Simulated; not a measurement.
The einsteinium ion Es13+, configuration [Rn] (not the ground configuration).

Calculated with a radial shooting solver on a logarithmic mesh with Libxc functionals: scalar-relativistic Kohn-Sham, LDA (Slater exchange, Perdew-Wang correlation), spin-unpolarised, spherical densities, point nucleus.

Energy parts (hartree):
| part | energy |
|---|---|
| total | -33764.7500 |
| kinetic | 41252.2676 |
| electron-nucleus | -86071.7304 |
| Hartree | 11567.4031 |
| exchange-correlation | -512.6904 |

Orbitals (lengths in bohr, moments of r in powers of bohr; r(max) is where P^2 peaks; r(90%) holds 90 % of the orbital's charge):
orbital,occ.,eigenvalue (hartree),<r^4>,r(90%),r(max),<r>
1s,2,-5128.071,1.303e-07,0.0227,0.007041,0.01217
2s,2,-994.9239,0.00001719,0.0801,0.04290,0.05107
2p,6,-803.6495,0.00001709,0.0799,0.03758,0.04874
3s,2,-264.5075,0.0006053,0.194,0.1222,0.1321
3p,6,-212.3774,0.0007709,0.207,0.1270,0.1382
3d,10,-172.5517,0.0006016,0.195,0.1042,0.1263
4s,2,-77.45597,0.01175,0.405,0.2709,0.2836
4p,6,-60.47523,0.01705,0.446,0.2935,0.3091
4d,10,-45.31052,0.02087,0.471,0.2958,0.3192
4f,14,-29.90728,0.02111,0.474,0.2526,0.3087
5s,2,-25.12896,0.1820,0.801,0.5494,0.5701
5p,6,-19.54767,0.2935,0.904,0.6127,0.6399
5d,10,-14.15790,0.4878,1.03,0.6755,0.7187
5f,0,-8.92821,1.045,1.25,0.7651,0.8504
6s,2,-10.19810,2.385,1.52,1.067,1.096
6p,6,-8.33488,4.003,1.73,1.214,1.246
7s,0,-5.43725,20.41,2.59,1.912,1.887

The highest occupied level is 6p at -226.80 eV. The configuration is held as typed, so some empty levels lie below it. The density falls to 0.001 e/bohr^3 at r = 2.50 bohr. Summed over all electrons, <r^2> = 26.23 bohr^2, which gives a Langevin (diamagnetic) susceptibility term of -20.8 x 10^-6 cm^3/mol.

Time and hardware: the calculation behind this took 0.2 s on one thread (processor not recorded).
